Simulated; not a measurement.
The fermium ion Fm96+, configuration [He] 2s2 (the NIST ground configuration). Calculated with a radial shooting solver on a logarithmic mesh with Libxc functionals: scalar-relativistic Kohn-Sham, PBEsol, spin-polarised, spherical densities, finite nucleus; Fermi nuclear charge, rms radius 5.89 fm (estimated from 0.836 A^(1/3) + 0.57 fm).

Unscreened Slater integrals over Kohn-Sham orbitals (hartree). They are taken over the spin-up orbitals. Empty in this configuration: 2p.

| integral | value |
|---|---|
| F0(2s,2s) | 18.623 |
| F0(2s,1s) | 26.820 |
| G0(2s,1s) | 3.0575 |
| F0(2s,2p) | 19.031 |
| G1(2s,2p) | 11.110 |
| F0(1s,1s) | 80.857 |
| F0(1s,2p) | 27.157 |
| G1(1s,2p) | 5.1863 |
| F0(2p,2p) | 19.818 |
| F2(2p,2p) | 9.3137 |

The run behind this took 0.06 s of wall time on one thread (processor not recorded).
